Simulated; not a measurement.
Born–Oppenheimer molecular dynamics of GeH₆OS (9 atoms, charge 0, multiplicity 1). It starts at the highest image of a converged band. Of that band: Neighbouring images differ by up to 1.5 eV, so the band resolves the path poorly. A vibrational analysis at the climbing image gives one clearly imaginary mode, 1147i cm⁻¹: a first-order saddle point.

Computed with RKS PBE-D4/def2-SVP.

```
ensemble                      : NVE (velocity Verlet)
time step                     : 0.5 fs
steps asked                   : 200
starting velocities drawn for : 100 K
seed                          : 2165
```

First frame:

```xyz
9
Properties=species:S:1:pos:R:3
Ge 0.239 0.147 -0.007
H -0.416 0.246 1.739
O 1.822 -0.114 -0.859
H 1.876 -1.066 -1.078
H -0.769 1.098 -0.693
H -0.271 -1.342 0.056
S 1.381 2.122 1.240
H 2.404 1.336 1.680
H 0.221 1.033 1.836
```

Problem. How far do the bonds stretch over the last three quarters of this one trajectory? (Pairs bonded in most of those frames.)

Solution. 
```
  bond  mean (Å)  spread (Å)  shortest  longest
Ge1–O3     1.809       0.009      1.79     1.82
Ge1–H5     1.558       0.028      1.51     1.61
Ge1–H6     1.564       0.009      1.55     1.59
Ge1–S7     2.270       0.174      2.02     2.54
 H2–H9     0.769       0.003      0.76     0.78
 O3–H4     0.977       0.019      0.95     1.00
 S7–H8     1.365       0.010      1.35     1.38
```

Mean temperature of the second half: 1720 K. The conserved energy stayed within 0.088 meV per atom of its start (net change 0.054 meV per atom), so the integration is sound. The kinetic energy rose, since the run started high on the potential surface and went downhill. It ends in pieces (GeH4OS + H2), so much of that is their flight and rotation, not heat. A run of 0.1 ps of so small a system gives no equilibrium averages. The orbitals stay closed-shell, which can raise the energy where a bond breaks towards radicals; this wasn't checked here.

Time of the run: 3.6 min on 2 threads of Arm Neoverse V2, with other jobs on the host, peak memory 0.13 GiB.
